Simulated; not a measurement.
Values are calculated unless marked as measured or tabulated.
O1.5+, configuration [He] 2s2 2p(up 2.25, down 0.25) (fractional occupations, a model configuration).

Level of theory: scalar-relativistic Kohn-Sham, LDA (Slater exchange, Perdew-Wang correlation), spin-polarised, spherical densities, finite nucleus; Fermi nuclear charge, rms radius 2.6991 fm (a radial shooting solver on a logarithmic mesh with Libxc functionals).

Energy parts (hartree):
| part | energy |
|---|---|
| total | -73.45941 |
| kinetic | 73.26725 |
| electron-nucleus | -168.87530 |
| Hartree | 29.29713 |
| exchange-correlation | -7.14849 |

Orbitals (lengths in bohr, moments of r in powers of bohr; <r^-3> diverges for s and p1/2; r(max) is where P^2 peaks):
orbital  occ.  eigenvalue (hartree)     <r>  r(max)  <r^-3>
1s up       1             -19.89976  0.2009  0.1299       -
1s down     1             -19.83174  0.2002  0.1297       -
2s up       1              -1.83428   1.052  0.8417       -
2s down     1              -1.68666   1.079  0.8538       -
2p up    2.25              -1.29296   1.033  0.7500   6.862
2p down  0.25              -1.13991   1.083  0.7714   6.389

The highest occupied level is 2p down at -31.019 eV. The density falls to 0.001 e/bohr^3 at r = 2.71 bohr. The spin density at the nucleus is -0.0841 e/bohr^3 (1s -0.6662, 2s 0.5821).

Time and hardware: the run behind this took 0.06 s of wall time on one thread (processor not recorded).
